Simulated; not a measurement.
Input:

```yaml
crystal:
  periodic: [false, false, false]
  atoms:
    - { symbol: B, position_ang: [-0.193983, 0.25953, -0.037325] }
    - { symbol: Cl, position_ang: [0.058443, -0.137897, 2.324817] }
    - { symbol: H, position_ang: [0.853845, -0.184815, -0.374061] }
    - { symbol: O, position_ang: [-1.419789, -0.098899, -0.477277] }
    - { symbol: H, position_ang: [-1.432291, -0.980961, -0.866234] }
    - { symbol: O, position_ang: [-0.19049, 1.683239, 0.432786] }
    - { symbol: H, position_ang: [-1.10646, 2.016069, 0.398078] }
    - { symbol: H, position_ang: [-0.015677, 1.312736, 1.485617] }
basis:
  gaussian: { orbitals: "6-31G*" }
hamiltonian:
  xc: pbe0
  dispersion: d4
md:
  timestep: 0.5
  n_steps: 200
  ensemble: nve
  temperature: 300.0
  initial_velocities: maxwell_boltzmann
  seed: 10388
```

Launched with:

```bash
$ dft run input.yaml --threads 1 --pin off --max-ram 2048MiB --backend cpu --events-out ev --progress --plain --runs-dir out
```

Hardware: 1 thread of Arm Neoverse V1, with other jobs on the host.

Question: Roughly how long does this run take, and how much memory?

Answer: 9.4 min, with a peak of 0.13 GiB, for 201 ionic steps.
